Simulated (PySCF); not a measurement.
Choosing a molecule for a target property.

Species are written as SMILES; each is one conformer at its optimised geometry, gas phase, non-relativistic unless stated; the electronic structure was computed with PySCF and density fitting.

The conformers computed, where there is a choice (atom-mapped SMILES and torsion angles):
- `[CH3:1][N:2]([CH3:3])[SiH2:4][PH3+:5]`: C1–N2–Si4–P5 155°
- `[CH2:1]=[N:2][c:3]1[cH:4][cH:5][cH:6][cH:7][n:8]1`: C1–N2–C3–C4 -146°
- `[CH2:1]=[N:2][CH2:3][C:4]#[C:5][CH2:6][C:7]#[N:8]`: C1–N2–C3–C4 121°
- `[CH3:1]/[C:2](=[CH:3]/[C:4]#[N:5])[CH2:6][C:7]#[N:8]`: C1–C2–C6–C7 -65°

Problem. Wanted: electronic spatial extent ⟨r²⟩ about the centre of nuclear charge below 890 bohr² (PBE0/def2-SVPD) and static isotropic polarisability below 70 au (PBE0/def2-SVPD), at GFN2-xTB geometries. Which candidate meets both?
A. `C=Nc1ccccn1`
B. `CC#CC1=CN=CN1`
C. `N(C)(C)[SiH2][PH3+]`
D. `C#C[C@@H]1CS1`
E. `C=NCC#CCC#N`

Solution. D. Computed values:
```
            species  electronic spatial extent ⟨r²⟩ about the centre of nuclear charge  static isotropic polarisability
      C#C[C@@H]1CS1                                                          518 bohr²                          65.0 au
        C=Nc1ccccn1                                                          883 bohr²                          84.9 au
N(C)(C)[SiH2][PH3+]                                                          897 bohr²                          79.7 au
      CC#CC1=CN=CN1                                                         1220 bohr²                          88.1 au
        C=NCC#CCC#N                                                         1549 bohr²                          81.7 au
```

Problem. Wanted: smallest rotational constant below 1 GHz (GFN2-xTB) and HOMO energy above -6.9 eV (PBE0/def2-SVPD), at GFN2-xTB geometries. Which candidate meets both?
A. `CC#CC1=CN=CN1`
B. `CN(C)[SiH2][PH3+]`
C. `C#C[C@@H]1CS1`
D. `C=NC1=CC=CC=N1`
E. `C/C(=C/C#N)CC#N`

Solution. A. Computed values:
| species | smallest rotational constant | HOMO energy |
| --- | --- | --- |
| CC#CC1=CN=CN1 | 0.918 GHz | -6.22 eV |
| C/C(=C/C#N)CC#N | 1.073 GHz | -8.36 eV |
| C=NC1=CC=CC=N1 | 1.325 GHz | -6.96 eV |
| CN(C)[SiH2][PH3+] | 1.390 GHz | -11.00 eV |
| C#C[C@@H]1CS1 | 2.414 GHz | -6.82 eV |

Time and hardware: 6 timed runs behind this (TDDFT PBE0/def2-SVPD; inputs of 9 to 16 atoms) needed 25 to 53 s of wall time each (median 32 s), on one thread of Arm Neoverse V1 or Intel Xeon Platinum 8488C (where recorded). Some hosts were shared with other jobs.
